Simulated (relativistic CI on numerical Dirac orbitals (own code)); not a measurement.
# Forbidden transitions in Mc109+

Method of calculation: Dirac-Coulomb-Breit CI, KLI orbitals optimised for each configuration, model QED, unscaled Slater integrals (own radial code, finite nucleus).

Configuration list (outside the closed core 1s2): 2s2 2p2, 2s 2p3, 2p4, 2s2 2p 3s, 2s2 2p 3p, 2s2 2p 3d, 2p3 3s, 2s 2p2 3s, 2p3 3p, 2s2 2p 4s, 2p3 3d, 2s 2p2 3p, 2s2 2p 4p, 2s2 3s2, 2s2 2p 4d, 2s2 2p 4f. Levels of other configurations are missing.

```csv
λ vac (nm),Lower,Upper,Type,A (s⁻¹),gf,Branching (%)
0.02685,2s2 2p2 3P_0 [1],2s2 2p 4f 3F_2 [47],E2,8.13e+13,4.39e-03,3.5
0.02707,2s2 2p2 3P_0 [1],2s2 2p 4p 3D_2 [40],E2,1.37e+13,7.55e-04,5.2
0.03334,2s2 2p2 3P_0 [1],2s2 2p 3p 3P_1 [25],M1,7.15e+12,3.57e-04,2.9
0.03335,2s2 2p2 3P_0 [1],2s2 2p 3p 3D_2 [24],E2,1.96e+13,1.63e-03,7.6
0.03730,2s2 2p2 3P_1 [2],2s2 2p 4f 3D_3 [49],E2,8.07e+13,1.18e-02,3.8
0.03730,2s2 2p2 1D_2 [3],2s2 2p 4f 3G_4 [48],E2,9.40e+13,1.77e-02,4.4
0.03791,2s2 2p2 1D_2 [3],2s2 2p 4p 3D_2 [40],E2,6.22e+12,6.70e-04,2.4
0.05145,2s2 2p2 3P_1 [2],2s2 2p 3p 3P_1 [25],E2,1.09e+13,1.29e-03,4.4
0.05146,2s2 2p2 3P_1 [2],2s2 2p 3p 3D_2 [24],E2,6.51e+12,1.29e-03,2.5
0.05146,2s2 2p2 1D_2 [3],2s2 2p 3p 3P_1 [25],E2,1.08e+13,1.29e-03,4.4
0.05147,2s2 2p2 1D_2 [3],2s2 2p 3p 3D_2 [24],E2,1.51e+13,3.00e-03,5.9
0.05150,2s 2p3 3P°_2 [4],2s 2p2 3p 3P°_2 [28],E2,1.54e+13,3.06e-03,6.0
0.05188,2s 2p3 1P°_1 [5],2s 2p2 3p 3P°_2 [28],E2,6.47e+12,1.30e-03,2.5
0.06104,2s2 2p2 3P_1 [2],2s2 2p 3p 3P_0 [19],M1,6.76e+12,3.78e-04,5.5
0.06106,2s2 2p2 1D_2 [3],2s2 2p 3p 3P_0 [19],E2,3.10e+13,1.73e-03,25.2
0.06115,2s2 2p2 3P_2 [6],2s2 2p 3p 3P_1 [53],M1,5.67e+12,9.53e-04,2.5
0.06115,2s2 2p2 3P_2 [6],2s2 2p 3p 3P_1 [53],E2,1.52e+13,2.55e-03,6.6
0.06116,2s2 2p2 3P_2 [6],2s2 2p 3p 3D_2 [52],E2,2.14e+13,5.99e-03,11.1
0.06142,2s 2p3 3P°_2 [4],2s 2p2 3p 3P°_0 [23],E2,3.16e+13,1.79e-03,59.3
0.06146,2s2 2p2 3P_1 [2],2s2 2p 3p 3D_1 [18],M1,1.18e+12,2.01e-04,2.9
0.06146,2s2 2p2 3P_1 [2],2s2 2p 3p 3D_1 [18],E2,1.56e+13,2.66e-03,38.0
0.06148,2s2 2p2 1D_2 [3],2s2 2p 3p 3D_1 [18],M1,5.88e+12,1.00e-03,14.3
0.06148,2s2 2p2 1D_2 [3],2s2 2p 3p 3D_1 [18],E2,1.56e+13,2.66e-03,38.0
0.06154,2s2 2p2 1S_0 [7],2s2 2p 3p 3D_2 [52],E2,5.94e+12,1.69e-03,3.1
0.06196,2s 2p3 1P°_1 [5],2s 2p2 3p 3P°_0 [23],M1,6.93e+12,3.99e-04,13.0
0.09110,2s2 2p2 3P_0 [1],2s 2p3 3P°_2 [4],M2,1.32e+11,8.20e-05,74.2
0.09266,2s2 2p2 3P_1 [2],2s2 2p2 1S_0 [7],M1,1.69e+13,2.18e-03,38.8
0.09271,2s2 2p2 1D_2 [3],2s2 2p2 1S_0 [7],E2,1.25e+12,1.61e-04,2.9
0.09285,2s2 2p 3p 3D_1 [18],2s2 2p 3p 3D_2 [52],M1,8.05e+12,5.20e-03,4.2
0.09355,2s2 2p2 3P_1 [2],2s2 2p2 3P_2 [6],M1,8.27e+12,5.42e-03,19.4
0.09360,2s2 2p2 1D_2 [3],2s2 2p2 3P_2 [6],M1,8.33e+12,5.47e-03,19.5
0.09381,2s2 2p 3p 3P_0 [19],2s2 2p 3p 3P_1 [53],M1,5.59e+12,2.21e-03,2.4
0.09471,2s2 2p2 3P_0 [1],2s2 2p2 1D_2 [3],E2,4.60e+11,3.09e-04,100.0
0.09475,2s2 2p2 3P_0 [1],2s2 2p2 3P_1 [2],M1,1.08e+13,4.38e-03,100.0
0.09478,2s 2p3 3P°_2 [4],2s 2p3 5S°_2 [8],M1,1.27e+13,8.54e-03,2.8
```

Terms are leading LS components. Brackets give the number of a level in order of energy, since labels repeat. The list gives strong lines, with weight on those to low levels, among the lowest 73 of 219 levels, so that lines to higher ones, which can be the strongest, are missing. Levels whose partners in the same complex of configurations lie outside the list can be far off, and so can their lines. Rates are taken at the computed energies, electric ones in the length gauge.

At this charge energies of transitions that change n are usually good to better than 1 %, and those within a shell (Δn = 0) to a few per cent.

LS names give the leading component of a level, which can be under half, so a name can repeat, a term be missing and a line seem to break the LS rules.

The run behind this needed 0.68 s of wall time on one thread (processor not recorded).
